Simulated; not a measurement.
Polarisability of the rutherfordium ion Rf2+, [Rn] 5f14 7s2, at imaginary frequency. All-electron calculation, non-relativistic Kohn-Sham, LDA (Slater exchange, Perdew-Wang correlation), spin-polarised, spherical densities, point nucleus; relativity is left out, which matters for an element this heavy. Program: a radial shooting solver on a logarithmic mesh with Libxc functionals. Response by self-consistent Sternheimer equations with the Hartree and adiabatic LDA kernel.

w (hartree),alpha1(iw) (bohr^3),alpha2(iw) (bohr^5)
0.00266,55.28,206.7
0.0143,55.03,207.6
0.0360,53.68,212.3
0.0697,49.75,223.6
0.118,42.08,236.5
0.186,31.70,234.0
0.280,21.63,203.9
0.413,14.09,153.3
0.605,9.196,100.5
0.892,6.083,59.23
1.35,3.947,32.06
2.12,2.375,15.79
3.59,1.248,6.650
6.94,0.5063,2.125
17.5,0.1186,0.3939

Static values: alpha1 = 55.29 bohr^3 (8.194 angstrom^3; uncoupled 107.3), alpha2 = 206.7 bohr^5, alpha3 = 6317 bohr^7. C6 = 541.0, C8 = 16690, triple-dipole C9 = 20810 atomic units. One-pole (London) frequency 4 C6 / (3 alpha1^2) = 0.236 hartree, against 0.644 for minus the highest occupied eigenvalue. The dipole shielding factor is 0.980, as the force sum rule N/Z = 0.981 demands.

Timing: the run behind this took 3 s of wall time on one thread (processor not recorded).
